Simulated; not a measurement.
Kinetic energies: the exact non-interacting value of the Kohn-Sham orbitals and orbital-free approximations, in hartree. Species: Bi4+ [Xe] 4f14 5d10 6s1; Rf3+ [Rn] 5f14 7s1; Nb34+ [He] 2s2 2p3. All-electron calculation, non-relativistic Kohn-Sham, r2SCAN, spin-polarised, spherical densities, point nucleus; meta-GGA in the generalised Kohn-Sham scheme. Program: a radial shooting solver on a logarithmic mesh with Libxc functionals. Every spin shell is full or empty, so the densities are truly spherical. Functionals are evaluated on that one density, not self-consistently.

| functional | Bi4+ | Rf3+ | Nb34+ |
|---|---|---|---|
| exact | 20092.3 | 34334.5 | 2558.02 |
| Thomas-Fermi | 19178 | 32884 | 2354.5 |
| von Weizsacker | 7029.6 | 11128 | 1736.2 |
| TF + vW | 26208 | 44012 | 4090.7 |
| TF + vW/9 | 19959 | 34121 | 2547.4 |
| TF + vW/5 | 20584 | 35110 | 2701.8 |
| APBEK | 20105 | 34356 | 2559.1 |
| revAPBEK | 20132 | 34397 | 2571.4 |
| Perdew 92 | 19961 | 34123 | 2547.8 |
| Thakkar | 19937 | 34048 | 2553.7 |
| Pearson | 19929 | 34077 | 2493.6 |
| LKT | 23251 | 39293 | 3489.3 |
| PG1 | 22555 | 38191 | 3337.8 |
| DePristo-Kress | 20056 | 34270 | 2546.6 |
| Ernzerhof | 20001 | 34183 | 2579.3 |

Timing: 3 timed runs behind this took 0.12 to 0.48 s of wall time each, on one thread (processor not recorded).
